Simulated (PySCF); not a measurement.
PySCF job for trifluoro(methoxy)methane (C2H3F3O), SMILES COC(F)(F)F, M06-2X/def2-TZVP. Geometry optimised at PBE0-D3(BJ)/def2-SVP.

```python
import numpy as np
from pyscf import gto, scf, dft, lo
from pyscf.data import radii
from pyscf.prop.polarizability import rks as pol

mol = gto.M(
    atom='''
    C    -0.02639661    1.93681604   -0.00000001
    O    -0.75505146    0.72176494   -0.00000012
    C    -0.03405822   -0.40063133   -0.00000000
    F     0.76161590   -0.49513809    1.07265480
    F    -0.85992878   -1.42839780   -0.00000014
    F     0.76161625   -0.49513810   -1.07265456
    H     0.60199430    2.01801129   -0.89991134
    H     0.60199400    2.01801130    0.89991152
    H    -0.77057804    2.74081544   -0.00000013
    ''',
    basis='def2-TZVP',
    charge=0,
    spin=0,
    symmetry=True,
    max_memory=1600,
    verbose=4,
)
mf = dft.RKS(mol, xc='m06-2x').density_fit(auxbasis='def2-universal-jkfit')
mf.grids.level = 4
mf.conv_tol = 1e-10
mf.max_cycle = 100
mf.kernel()
mf.analyze()

# [left out here: the lines that compute and print the populations, bond orders and multipoles]
```

Output:

```
PySCF version 2.14.0

[INPUT] verbose = 4
[INPUT] num. atoms = 9
[INPUT] num. electrons = 50
[INPUT] charge = 0
[INPUT] spin (= nelec alpha-beta = 2S) = 0
[INPUT] symmetry True subgroup None
[INPUT] Mole.unit = angstrom
[INPUT] Symbol           X                Y                Z      unit          X                Y                Z       unit  Magmom
[INPUT]  1 C     -0.026396610000   1.936816040000  -0.000000010000 AA   -0.049882363517   3.660051869265  -0.000000018897 Bohr   0.0
[INPUT]  2 O     -0.755051460000   0.721764940000  -0.000000120000 AA   -1.426840469353   1.363938062913  -0.000000226767 Bohr   0.0
[INPUT]  3 C     -0.034058220000  -0.400631330000   0.000000000000 AA   -0.064360708090  -0.757083490620   0.000000000000 Bohr   0.0
[INPUT]  4 F      0.761615900000  -0.495138090000   1.072654800000 AA    1.439245463114  -0.935675383940   2.027023798200 Bohr   0.0
[INPUT]  5 F     -0.859928780000  -1.428397800000  -0.000000140000 AA   -1.625029880831  -2.699280638931  -0.000000264562 Bohr   0.0
[INPUT]  6 F      0.761616250000  -0.495138100000  -1.072654560000 AA    1.439246124518  -0.935675402838  -2.027023344666 Bohr   0.0
[INPUT]  7 H      0.601994300000   2.018011290000  -0.899911340000 AA    1.137604355549   3.813488654380  -1.700585968990 Bohr   0.0
[INPUT]  8 H      0.601994000000   2.018011300000   0.899911520000 AA    1.137603788631   3.813488673278   1.700586309141 Bohr   0.0
[INPUT]  9 H     -0.770578040000   2.740815440000  -0.000000130000 AA   -1.456181453204   5.179390539579  -0.000000245664 Bohr   0.0

nuclear repulsion = 282.083628295992
point group symmetry = Cs
symmetry origin: [-2.64561655e-09 -3.77945222e-09 -2.64561650e-09]
symmetry axis x: [1.00000000e+00 2.05429286e-09 2.24363265e-08]
symmetry axis y: [ 2.05429288e-09 -1.00000000e+00 -7.69395004e-10]
symmetry axis z: [-2.24363265e-08 -7.69395108e-10  1.00000000e+00]
num. orbitals of irrep A' = 126
num. orbitals of irrep A" = 78
number of shells = 78
number of NR pGTOs = 300
number of NR cGTOs = 204
basis = def2-TZVP
ecp = {}


[settings echo left out]
init E= -453.808206692535
HOMO (A") = -0.369325690826294  LUMO (A') = 0.0578360513125791  gap/eV = 11.62366
cycle= 1 E= -452.641472845318  delta_E= 1.17  |g|= 1.02  |ddm|= 2.32
HOMO (A") = -0.390132922893706  LUMO (A') = 0.0648563616774425  gap/eV = 12.38089
cycle= 2 E= -452.609909620014  delta_E= 0.0316  |g|= 1.19  |ddm|= 0.928
HOMO (A") = -0.412965743121681  LUMO (A') = 0.0730402445570704  gap/eV = 13.22490
cycle= 3 E= -452.816099804181  delta_E= -0.206  |g|= 0.0385  |ddm|= 0.456
HOMO (A") = -0.407395448549352  LUMO (A') = 0.0760522329995972  gap/eV = 13.15528
cycle= 4 E= -452.816333435208  delta_E= -0.000234  |g|= 0.018  |ddm|= 0.0305
HOMO (A") = -0.409350604319705  LUMO (A') = 0.0760045286041446  gap/eV = 13.20719
cycle= 5 E= -452.81638292607  delta_E= -4.95e-05  |g|= 0.00439  |ddm|= 0.0125
HOMO (A") = -0.409263056590241  LUMO (A') = 0.0760241736160268  gap/eV = 13.20534
cycle= 6 E= -452.81638584567  delta_E= -2.92e-06  |g|= 0.00168  |ddm|= 0.00276
HOMO (A") = -0.409110364881407  LUMO (A') = 0.0760369633958256  gap/eV = 13.20153
cycle= 7 E= -452.816386272526  delta_E= -4.27e-07  |g|= 0.000396  |ddm|= 0.00097
HOMO (A") = -0.409167175697483  LUMO (A') = 0.0760303089386802  gap/eV = 13.20290
cycle= 8 E= -452.816386303921  delta_E= -3.14e-08  |g|= 5.19e-05  |ddm|= 0.000298
HOMO (A") = -0.409157749267742  LUMO (A') = 0.0760348027180129  gap/eV = 13.20276
cycle= 9 E= -452.816386304571  delta_E= -6.51e-10  |g|= 2.5e-05  |ddm|= 5.2e-05
HOMO (A") = -0.409161117558696  LUMO (A') = 0.0760337630517292  gap/eV = 13.20283
cycle= 10 E= -452.816386304695  delta_E= -1.24e-10  |g|= 6.01e-06  |ddm|= 1.59e-05
HOMO (A") = -0.409160309857917  LUMO (A') = 0.0760337983874955  gap/eV = 13.20280
cycle= 11 E= -452.816386304703  delta_E= -7.73e-12  |g|= 2.3e-06  |ddm|= 4.09e-06
HOMO (A") = -0.409160696480555  LUMO (A') = 0.0760338615703802  gap/eV = 13.20282
Extra cycle  E= -452.816386304703  delta_E=    0  |g|= 2.75e-06  |ddm|= 2.17e-06
converged SCF energy = -452.816386304703
**** SCF Summaries ****
Total Energy =                        -452.816386304702917
Nuclear Repulsion Energy =             282.083628295992241
One-electron Energy =                -1186.111978541918234
Two-electron Energy =                  451.211963941223075
Two-electron Coulomb Energy =          503.084093712904576
DFT Exchange-Correlation Energy =      -51.872129771681486
HOMO-LUMO gap [eV] =                    13.202816413927295
Wave-function symmetry = A'
occupancy for each irrep:     A'   A"
                              17    8
**** MO energy ****
MO #1 (A' #1), energy= -25.2879136809893 occ= 2
MO #2 (A" #1), energy= -25.2846500374213 occ= 2
MO #3 (A' #2), energy= -25.2846409059568 occ= 2
MO #4 (A' #3), energy= -19.685698391275 occ= 2
MO #5 (A' #4), energy= -10.8442778822536 occ= 2
MO #6 (A' #5), energy= -10.6137879458723 occ= 2
MO #7 (A' #6), energy= -1.48766789806428 occ= 2
[...]
pop of  0 C 4dyz          0.00010
pop of  0 C 4dz^2         0.00011
pop of  0 C 4dxz          0.00015
pop of  0 C 4dx2-y2       0.00023
pop of  0 C 4f-3          0.00017
pop of  0 C 4f-2          0.00008
pop of  0 C 4f-1          0.00012
pop of  0 C 4f+0          0.00003
pop of  0 C 4f+1          0.00126
pop of  0 C 4f+2          0.00001
pop of  0 C 4f+3          0.00048
pop of  1 O 1s            1.99998
pop of  1 O 2s            1.58547
pop of  1 O 3s            0.00558
pop of  1 O 4s            0.00075
pop of  1 O 5s            0.00005
pop of  1 O 2px           1.64391
pop of  1 O 2py           1.23347
pop of  1 O 2pz           1.86721
pop of  1 O 3px           0.00319
pop of  1 O 3py           0.00674
pop of  1 O 3pz           0.00585
pop of  1 O 4px           0.00070
pop of  1 O 4py           0.00034
pop of  1 O 4pz           0.00074
pop of  1 O 3dxy          0.00480
pop of  1 O 3dyz          0.00036
pop of  1 O 3dz^2         0.00352
pop of  1 O 3dxz          0.00226
pop of  1 O 3dx2-y2       0.00173
pop of  1 O 4dxy          0.00016
pop of  1 O 4dyz          0.00012
pop of  1 O 4dz^2         0.00034
pop of  1 O 4dxz          0.00014
pop of  1 O 4dx2-y2       0.00012
pop of  1 O 4f-3          0.00013
pop of  1 O 4f-2          0.00003
pop of  1 O 4f-1          0.00028
pop of  1 O 4f+0          0.00023
pop of  1 O 4f+1          0.00019
pop of  1 O 4f+2          0.00009
pop of  1 O 4f+3          0.00045
pop of  2 C 1s            1.99996
pop of  2 C 2s            0.77803
pop of  2 C 3s            0.01493
pop of  2 C 4s            0.00063
pop of  2 C 5s            0.00027
pop of  2 C 2px           0.70695
pop of  2 C 2py           0.75847
pop of  2 C 2pz           0.69920
pop of  2 C 3px           0.01696
pop of  2 C 3py           0.01339
pop of  2 C 3pz           0.01588
pop of  2 C 4px           0.00066
pop of  2 C 4py           0.00097
pop of  2 C 4pz           0.00057
pop of  2 C 3dxy          0.00511
pop of  2 C 3dyz          0.00780
pop of  2 C 3dz^2         0.00594
pop of  2 C 3dxz          0.00598
pop of  2 C 3dx2-y2       0.00608
pop of  2 C 4dxy          0.00061
pop of  2 C 4dyz          0.00015
pop of  2 C 4dz^2         0.00037
pop of  2 C 4dxz          0.00056
pop of  2 C 4dx2-y2       0.00044
pop of  2 C 4f-3          0.00065
pop of  2 C 4f-2          0.00091
pop of  2 C 4f-1          0.00024
pop of  2 C 4f+0          0.00088
pop of  2 C 4f+1          0.00098
pop of  2 C 4f+2          0.00011
pop of  2 C 4f+3          0.00060
pop of  3 F 1s            1.99999
pop of  3 F 2s            1.83646
pop of  3 F 3s            0.00575
pop of  3 F 4s            0.00082
pop of  3 F 5s            0.00005
pop of  3 F 2px           1.80233
pop of  3 F 2py           1.93991
pop of  3 F 2pz           1.68591
pop of  3 F 3px           0.00273
pop of  3 F 3py           0.00330
pop of  3 F 3pz           0.00222
pop of  3 F 4px           0.00053
pop of  3 F 4py           0.00039
pop of  3 F 4pz           0.00060
pop of  3 F 3dxy          0.00067
pop of  3 F 3dyz          0.00123
pop of  3 F 3dz^2         0.00235
pop of  3 F 3dxz          0.00387
pop of  3 F 3dx2-y2       0.00093
pop of  3 F 4dxy          0.00010
pop of  3 F 4dyz          0.00015
pop of  3 F 4dz^2         0.00026
pop of  3 F 4dxz          0.00042
pop of  3 F 4dx2-y2       0.00010
pop of  3 F 4f-3          0.00002
pop of  3 F 4f-2          0.00006
pop of  3 F 4f-1          0.00004
pop of  3 F 4f+0          0.00008
pop of  3 F 4f+1          0.00021
pop of  3 F 4f+2          0.00011
pop of  3 F 4f+3          0.00002
pop of  4 F 1s            1.99999
pop of  4 F 2s            1.82492
pop of  4 F 3s            0.00588
pop of  4 F 4s            0.00087
pop of  4 F 5s            0.00004
pop of  4 F 2px           1.78192
pop of  4 F 2py           1.69259
pop of  4 F 2pz           1.93336
pop of  4 F 3px           0.00324
pop of  4 F 3py           0.00279
pop of  4 F 3pz           0.00343
pop of  4 F 4px           0.00051
pop of  4 F 4py           0.00053
pop of  4 F 4pz           0.00043
pop of  4 F 3dxy          0.00434
pop of  4 F 3dyz          0.00124
pop of  4 F 3dz^2         0.00153
pop of  4 F 3dxz          0.00080
pop of  4 F 3dx2-y2       0.00202
pop of  4 F 4dxy          0.00047
pop of  4 F 4dyz          0.00014
pop of  4 F 4dz^2         0.00017
pop of  4 F 4dxz          0.00011
pop of  4 F 4dx2-y2       0.00023
pop of  4 F 4f-3          0.00013
pop of  4 F 4f-2          0.00007
pop of  4 F 4f-1          0.00008
pop of  4 F 4f+0          0.00004
pop of  4 F 4f+1          0.00005
pop of  4 F 4f+2          0.00001
pop of  4 F 4f+3          0.00020
pop of  5 F 1s            1.99999
pop of  5 F 2s            1.83646
pop of  5 F 3s            0.00575
pop of  5 F 4s            0.00082
pop of  5 F 5s            0.00005
pop of  5 F 2px           1.80233
pop of  5 F 2py           1.93991
pop of  5 F 2pz           1.68591
pop of  5 F 3px           0.00273
pop of  5 F 3py           0.00330
pop of  5 F 3pz           0.00222
pop of  5 F 4px           0.00053
pop of  5 F 4py           0.00039
pop of  5 F 4pz           0.00060
pop of  5 F 3dxy          0.00067
pop of  5 F 3dyz          0.00123
pop of  5 F 3dz^2         0.00235
pop of  5 F 3dxz          0.00387
pop of  5 F 3dx2-y2       0.00093
pop of  5 F 4dxy          0.00010
pop of  5 F 4dyz          0.00015
pop of  5 F 4dz^2         0.00026
pop of  5 F 4dxz          0.00042
pop of  5 F 4dx2-y2       0.00010
pop of  5 F 4f-3          0.00002
pop of  5 F 4f-2          0.00006
pop of  5 F 4f-1          0.00004
pop of  5 F 4f+0          0.00008
pop of  5 F 4f+1          0.00021
pop of  5 F 4f+2          0.00011
pop of  5 F 4f+3          0.00002
pop of  6 H 1s            0.87171
pop of  6 H 2s            0.00520
pop of  6 H 3s            0.00284
pop of  6 H 2px           0.00034
pop of  6 H 2py           0.00013
pop of  6 H 2pz           0.00068
pop of  7 H 1s            0.87171
pop of  7 H 2s            0.00520
pop of  7 H 3s            0.00284
pop of  7 H 2px           0.00034
pop of  7 H 2py           0.00013
pop of  7 H 2pz           0.00068
pop of  8 H 1s            0.85013
pop of  8 H 2s            0.00573
pop of  8 H 3s            0.00292
pop of  8 H 2px           0.00042
pop of  8 H 2py           0.00051
pop of  8 H 2pz           0.00004
 [note: PySCF takes these on meta-Lowdin orbitals]
 ** Mulliken atomic charges  **
charge of    0C =     -0.11993
charge of    1O =     -0.36892
charge of    2C =      0.95573
charge of    3F =     -0.29161
charge of    4F =     -0.26214
charge of    5F =     -0.29161
charge of    6H =      0.11911
charge of    7H =      0.11911
charge of    8H =      0.14024
Dipole moment(X, Y, Z, Debye):  0.40341,  2.39503,  0.00000
Mulliken charges [-0.2683 -0.2764  0.6158 -0.1894 -0.1651 -0.1894  0.1596  0.1596  0.1536] spin [0. 0. 0. 0. 0. 0. 0. 0. 0.]
lowdin charges [-0.3193  0.229  -0.8517  0.184   0.222   0.184   0.1151  0.1151  0.1217] spin [0. 0. 0. 0. 0. 0. 0. 0. 0.]
meta_lowdin charges [-0.1199 -0.3689  0.9557 -0.2916 -0.2621 -0.2916  0.1191  0.1191  0.1402] spin [0. 0. 0. 0. 0. 0. 0. 0. 0.]
IAO charges [-0.204  -0.3795  1.0038 -0.305  -0.2767 -0.305   0.1476  0.1476  0.1712] spin [0. 0. 0. 0. 0. 0. 0. 0. 0.]
bond order C1-O2: Mayer 0.888, Wiberg (Lowdin) 1.424
bond order C1-C3: Mayer 0.024, Wiberg (Lowdin) 0.205
bond order O2-C3: Mayer 1.214, Wiberg (Lowdin) 1.678
bond order C3-F4: Mayer 1.098, Wiberg (Lowdin) 1.745
bond order C3-F5: Mayer 1.160, Wiberg (Lowdin) 1.811
bond order C3-F6: Mayer 1.098, Wiberg (Lowdin) 1.745
bond order C1-H7: Mayer 0.968, Wiberg (Lowdin) 0.935
bond order C1-H8: Mayer 0.968, Wiberg (Lowdin) 0.935
bond order C1-H9: Mayer 0.968, Wiberg (Lowdin) 0.933
dipole / D [0.4034 2.395  0.    ] traceless quadrupole (Buckingham) / D A [[-3.3134  0.4275 -0.    ]
 [ 0.4275  5.4353 -0.    ]
 [-0.     -0.     -2.1219]]
ESP charges [-0.2458 -0.2642  0.6356 -0.1883 -0.1809 -0.1883  0.1347  0.1347  0.1626]
Isotropic polarizability 30.6814013568
Polarizability anisotropy 6.01260478304
```

Self-consistency was reached.
